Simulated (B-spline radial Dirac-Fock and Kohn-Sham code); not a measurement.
## What relativity does to the binding energies of Bh⁶⁸⁺

System: Bh⁶⁸⁺, configuration 1s2 2s2 2p6 3s2 3p6 3d10 4s2 4p6 4d3 (predicted ground configuration).

Both columns are ΔSCF binding energies of the configuration average from a radial finite-basis atomic code: non-relativistic Hartree-Fock with a point nucleus, and Dirac-Fock with a finite nucleus and the Coulomb interaction alone, averaged over the two j levels with weights 2j+1.

```
shell  Hartree-Fock (eV)  Dirac-Fock (eV)  shift (eV)  shift (%)
   1s           142434.8         174462.0   +32027.22     +22.49
   2s            29100.3          38299.7    +9199.39     +31.61
   2p            28393.5          31669.2    +3275.65     +11.54
   3s            10664.9          13215.6    +2550.69     +23.92
   3p            10325.0          11360.1    +1035.17     +10.03
   3d             9707.4           9746.4      +39.00      +0.40
   4s             5298.2           6217.5     +919.29     +17.35
   4p             5127.1           5523.0     +395.92      +7.72
   4d             4854.7           4908.4      +53.67      +1.11
```

Relativity binds 1s, 2s, 2p, 3s, 3p, 3d, 4s, 4p, 4d more strongly, among those listed most of all 2s in relative terms.

Values without a named source are computed, but for edge energies of neutral atoms, which are taken from tables.
